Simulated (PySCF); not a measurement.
Match the calculated data to a structure.

All candidates are C6H14O2Si.

* NMR, other nuclei: isotropic shieldings of nuclei other than C and H, by class: 318 (2 O), 360 (1 Si) ppm [GIAO CAM-B3LYP/pcSseg-1]
* Dipole: 1.05 D [wB97X-D/def2-SVPD]
* UV, strongest line: among the 10 lowest singlet transitions: S7 at 8.47 eV (146 nm, f = 0.084) [TDDFT wB97X-D/def2-SVPD]
* XPS: Si2p3/2 106.9, C1s 289.8, C1s 290.2 (×2), C1s 290.3, C1s 292.2 (×2), O1s 537.8 (×2), Si1s 1847.0 eV [ΔSCF SCAN, pcX-2 on the ionised atom, pcseg-1 elsewhere, spin-free X2C, 2p3/2 from a spin–orbit splitting computed afterwards within the 2p shell]
* Rotational structure: rotational constants A, B, C: 1.763, 0.986, 0.733 GHz [PBE0-D3(BJ)/def2-SVP]
* Polarisability: 101.9 au [wB97X-D/def2-SVPD]
* Triplet: lowest triplet excitation (Tamm–Dancoff): 7.15 eV [TDA wB97X-D/def2-SVPD]
* 13C NMR: chemical shifts (computed TMS as zero) by class: 51.1 (2 C), 24.8 (1 C), 22.5 (2 C), 21.5 (1 C) ppm [GIAO CAM-B3LYP/pcSseg-1]
* UV, first state: lowest singlet excitation: 7.34 eV (169 nm, f = 0.003) [TDDFT wB97X-D/def2-SVPD]
* Valence photoelectron: vertical ionisation energy: 9.39 eV [ΔSCF wB97X-D/def2-SVPD]

Electronic properties: PySCF, gas phase, density fitting. Levels stand in brackets. Geometry: PBE0-D3(BJ)/def2-SVP, one conformer, isolated molecule. NMR classes are plain means over equivalent atoms (diastereotopic ones count apart unless rotation or inversion swaps them), as if these changed places fast.

Question: Which candidate is it?
A. `CC(C)(C)[SiH]1OCCO1`
B. `CO[SiH](OC)C1CCC1`
C. `CC(C)(C)CC(=O)O[SiH3]`

Answer: B. It is `CO[SiH](OC)C1CCC1`. Numbering: `[CH3:1][O:2][SiH:3]([O:4][CH3:5])[CH:6]1[CH2:7][CH2:8][CH2:9]1`. Its formula, C6H14O2Si, gives 1 degree of unsaturation: 1 ring and 0 π bonds in the structure found. 6 carbons fall into 4 classes; from least to most shielded: methoxy carbon [C1/C5] (51.1 ppm, 2 C), four-membered-ring carbon [C8] (24.8 ppm), four-membered-ring carbon [C7/C9] (22.5 ppm, 2 C), ring sp3 carbon bound to silicon [C6] (21.5 ppm). The other shieldings belong to: 318 ppm, silyl ether oxygen [O2/O4]; 360 ppm, oxygen-bound silicon [Si3]. The core levels belong to: Si2p3/2 106.9 eV, oxygen-bound silicon [Si3]; C1s 289.8 eV, sp3 carbon bound to silicon [C6]; C1s 290.2 eV, four-membered-ring carbon [C7/C9]; C1s 290.3 eV, four-membered-ring carbon [C8]; C1s 292.2 eV, methoxy carbon [C1/C5]; O1s 537.8 eV, silyl ether oxygen [O2/O4]; Si1s 1847.0 eV, oxygen-bound silicon [Si3]. One atom of each topological class was ionised and stands for its class. The first electron is taken from the HOMO, whose largest Löwdin shares are 0.20 on the sp3 carbon bound to silicon, 0.20 on a silyl ether oxygen, 0.15 on the oxygen-bound silicon and 0.08 on the Si–H hydrogen. The optimised geometry has point group C1 and is an asymmetric top.

The others, at the same levels:
- `CC(C)(C)CC(=O)O[SiH3]` fails: its computed 13C shifts are 185.3 (1 C), 51.2 (1 C), 32.0 (1 C), 31.3 (3 C) ppm, rotational constant A is 2.840 GHz (against 1.763 GHz) and smallest rotational constant is 0.683 GHz (against 0.733 GHz).
- `CC(C)(C)[SiH]1OCCO1` fails: its computed core binding energies are Si2p3/2 107.1, C1s 290.1, C1s 290.5 (×3), C1s 292.3 (×2), O1s 537.8 (×2), Si1s 1847.1 eV, rotational constant A is 2.471 GHz (against 1.763 GHz) and smallest rotational constant is 0.928 GHz (against 0.733 GHz).

Each candidate is one conformer, not necessarily the lowest. The conformers computed, where there is a choice (atom-mapped SMILES and torsion angles):
- `[CH3:1][O:2][SiH:3]([O:4][CH3:5])[CH:6]1[CH2:7][CH2:8][CH2:9]1`: C1–O2–Si3–O4 -54°, O2–Si3–O4–C5 172°, O2–Si3–C6–C7 -46°
- `[CH3:1][C:2]([CH3:3])([CH3:4])[CH2:5][C:6](=[O:7])[O:8][SiH3:9]`: C1–C2–C5–C6 55°, C2–C5–C6–O7 78°, C5–C6–O8–Si9 176°

The conformers of `CC(C)(C)[SiH]1OCCO1` aren't listed.

Run times: 8 timed runs behind this (inputs of 23 atoms) needed 58 s to 13 min of wall time each (median 2.7 min), on one thread of Arm Neoverse V1 or Arm Neoverse V2. Among them: CAM-B3LYP/pcSseg-1 NMR shielding (2 runs), 58 to 76 s each; PBE0-D3(BJ)/def2-SVP geometry optimisation (3 runs), 3.1 to 4.7 min each; TDDFT wB97X-D/def2-SVPD, 13 min. The times give a sense of scale, and aren't a controlled comparison. The hosts were shared, so the times are rough.
